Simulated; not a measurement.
The polonium ion Po+, 83 electrons, occupied as [Xe] 4f14 5d8 6s1 6p6 (not the ground configuration). Calculated with a radial shooting solver on a logarithmic mesh with Libxc functionals: Dirac Kohn-Sham, PBE, spin-unpolarised, spherical densities, finite nucleus; open shells fill j = l - 1/2 first; Fermi nuclear charge, rms radius 5.5628 fm. Some entries of the table are withheld. Estimate them.

orbital  occ.  eigenvalue (eV)  <r> (bohr)  <1/r> (bohr^-1)
1s1/2       2        -93058.14         (1)            105.1
2s1/2       2        -16800.71     0.06468            26.11
2p1/2       2        -16158.55     0.05291            26.08
2p3/2       4        -13702.50     0.06208            20.52
3s1/2       2        -4094.711      0.1681            9.569
3p1/2       2        -3802.289      0.1587            9.483
3p3/2       4        -3250.455      0.1754            8.026
3d3/2       4        -2769.854      0.1521            7.927
3d5/2       6        -2653.302      0.1571            7.608
4s1/2       2        -969.8653      0.3699            4.074
4p1/2       2        -841.7458      0.3704            3.966
4p3/2       4        -704.8097      0.4052            3.463
4d3/2       4              (2)      0.4078            3.270
4d5/2       6              (3)      0.4188            3.158
4f5/2       6              (4)      0.4256            2.838
5s1/2       2        -193.0815      0.8059            1.728
4f7/2       8              (5)      0.4315            2.796
5p1/2       2        -147.5899      0.8523            1.613
5p3/2       4        -119.8255      0.9353            1.433
5d3/2       4         -54.5244       1.111            1.184
5d5/2       4         -50.7764       1.145            1.145
6s1/2       1         -29.9633       1.904           0.6851
6p1/2       2         -18.8374       2.210           0.5838
6p3/2       4         -15.2031       2.473           0.5150

Answer. 
(1) 1s1/2 <r> (bohr): 0.01554
(2) 4d3/2 eigenvalue (eV): -496.0414
(3) 4d5/2 eigenvalue (eV): -470.4786
(4) 4f5/2 eigenvalue (eV): -198.9402
(5) 4f7/2 eigenvalue (eV): -192.9517

Time and hardware: the run behind this took 0.19 s of wall time on one thread (processor not recorded).
